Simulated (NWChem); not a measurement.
C2HCl2 cation

```xyz
5

Cl     0.2599    -2.0800     0.0000
C     -0.2427    -0.6026     0.0000
C     -0.6789     0.6214     0.0000
Cl     0.3247     1.9804     0.0000
H     -1.7783     0.7561     0.0000
```
Atoms are numbered in this order, from 1.

Computed with NWChem. Geometry: optimised at PBE0/def2-SVP. COSMO at PBE0/def2-SVP, default radii, gas-phase geometry; f = (ε − 1)/ε scales the surface charges.

```csv
row,f,electrostatic solvation energy (kcal/mol)
ε = 2.4,0.5833,-36.30
ε = 7.6,0.8684,withheld
ε = 20.7,0.9517,-59.57
ε = 25.0,0.9600,-60.10
ε = 37.5,0.9733,-60.95
```

Problem. Fit a straight line of the last column on the one before it, predict the withheld value, and compare with the run.

Solution. 
1. Means of the 4 shown rows: x = 0.86708, y = -54.230. Slope Σ(x − x̄)(y − ȳ)/Σ(x − x̄)² = -6.799/0.1076 = -63.19; intercept 0.560.
2. The shown rows scatter about the line by 0.006 (root mean square); the largest residual is +0.01, at ε = 20.7.
3. At x = 0.8684 (ε = 7.6; inside the shown range) the line gives -54.31.
4. The run gives -54.28, +0.03 from the line.
